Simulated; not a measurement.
Geometry optimisation, DFT PBEsol, scalar-relativistic, plane waves, PAW.

The input (input.yaml):

```yaml
crystal:
  lattice:
    - [7.67918, 0.0, 0.0]
    - [0.0, 7.67918, 0.0]
    - [0.0, 0.0, 19.79802]
  atoms:
    - { symbol: H, position: [0.409392, 0.0, 0.0505101] }
    - { symbol: H, position: [0.090608, 0.0, 0.0505101] }
    - { symbol: H, position: [0.909392, 0.0, 0.0505101] }
    - { symbol: H, position: [0.590608, 0.0, 0.0505101] }
    - { symbol: H, position: [0.409392, 0.5, 0.0505101] }
    - { symbol: H, position: [0.090608, 0.5, 0.0505101] }
    - { symbol: H, position: [0.909392, 0.5, 0.0505101] }
    - { symbol: H, position: [0.590608, 0.5, 0.0505101] }
    - { symbol: Si, position: [0.25, 0.0, 0.0942266] }
    - { symbol: Si, position: [0.75, 0.0, 0.0942266] }
    - { symbol: Si, position: [0.25, 0.5, 0.0942266] }
    - { symbol: Si, position: [0.75, 0.5, 0.0942266] }
    - { symbol: Si, position: [0.25, 0.25, 0.1627941] }
    - { symbol: Si, position: [0.75, 0.25, 0.1627941] }
    - { symbol: Si, position: [0.25, 0.75, 0.1627941] }
    - { symbol: Si, position: [0.75, 0.75, 0.1627941] }
    - { symbol: Si, position: [0.0, 0.25, 0.2313615] }
    - { symbol: Si, position: [0.5, 0.25, 0.2313615] }
    - { symbol: Si, position: [0.0, 0.75, 0.2313615] }
    - { symbol: Si, position: [0.5, 0.75, 0.2313615] }
    - { symbol: Si, position: [0.0, 0.0, 0.299929] }
    - { symbol: Si, position: [0.5, 0.0, 0.299929] }
    - { symbol: Si, position: [0.0, 0.5, 0.299929] }
    - { symbol: Si, position: [0.5, 0.5, 0.299929] }
    - { symbol: Si, position: [0.25, 0.0969069, 0.3634454] }
    - { symbol: Si, position: [0.75, 0.0969069, 0.3634454] }
    - { symbol: Si, position: [0.25, 0.4030931, 0.3634454] }
    - { symbol: Si, position: [0.75, 0.4030931, 0.3634454] }
    - { symbol: F, position: [0.75, 0.0192055, 0.4443889] }
    - { symbol: F, position: [0.25, 0.4807945, 0.4443889] }
    - { symbol: F, position: [0.75, 0.4807945, 0.4443889] }
    - { symbol: F, position: [0.5943515, 0.3214138, 0.4287307] }
basis:
  ecutwfc: 420.0
kpoints:
  mp_grid: { grid: [2, 2, 1] }
hamiltonian:
  xc: pbesol
  pseudopotentials: { kind: paw, paw: { folder: soft_1 } }
scf:
  occupations: { method: fermi_dirac, width: 0.05 }
  lower_state_search: "off"
relax:
  f_tol: 0.08
  max_steps: 25
  adjacent_minimum: "off"
  constraints: [{ sites: [0, 1, 2, 3, 4, 5, 6, 7, 8, 9, 10, 11] }]
```

Command:

```bash
$ dft run input.yaml --threads 2 --pin off --max-ram 5120MiB --backend cpu --events-out ev --progress --plain --runs-dir out
```

**Question.** Where does it end, and by what steps?

**Answer.** The run converged. The threshold is loose, so the end isn't yet a minimum. Limits of this set-up: coarse k mesh, thin slab, slab without dipole correction, PAW files made for another functional. After 8 steps the energy has fallen by 3.820 eV; Si25 moved furthest, 0.59 Å.

```csv
step,energy less start (eV),largest force component (eV/Å),accepted
0,0.0000,6.126,yes
1,-2.4929,3.462,yes
2,-3.4875,1.550,yes
3,-3.6812,0.876,yes
4,-3.7568,0.339,yes
5,-3.7921,0.299,yes
6,-3.8073,0.099,yes
7,-3.8157,0.114,yes
8,-3.8202,0.071,yes
```

```xyz
32
Lattice="7.6792 0.0000 0.0000 0.0000 7.6792 0.0000 0.0000 0.0000 19.7980" Properties=species:S:1:pos:R:3
H 3.144 0.000 1.000
H 0.696 0.000 1.000
H 6.983 0.000 1.000
H 4.535 0.000 1.000
H 3.144 3.840 1.000
H 0.696 3.840 1.000
H 6.983 3.840 1.000
H 4.535 3.840 1.000
Si 1.920 0.000 1.865
Si 5.759 0.000 1.865
Si 1.920 3.840 1.865
Si 5.759 3.840 1.865
Si 1.964 1.920 3.172
Si 5.785 1.916 3.167
Si 1.916 5.761 3.246
Si 5.754 5.763 3.231
Si 0.037 1.978 4.482
Si 3.871 1.947 4.511
Si -0.021 5.689 4.613
Si 3.842 5.757 4.631
Si 0.001 0.025 5.821
Si 3.973 0.034 5.955
Si -0.389 3.771 5.930
Si 3.715 3.804 5.940
Si 1.946 0.919 6.629
Si 5.880 0.714 7.170
Si 1.647 3.262 7.002
Si 5.312 3.032 7.536
F 5.945 -0.026 8.602
F 1.701 3.704 8.547
F 6.070 4.017 8.571
F 4.195 2.467 8.620
```

Whether the end is a true minimum wasn't checked by a vibrational analysis.

Run time: 96 s on 2 threads of Arm Neoverse V2, on a shared host, peak memory 1.6 GiB.
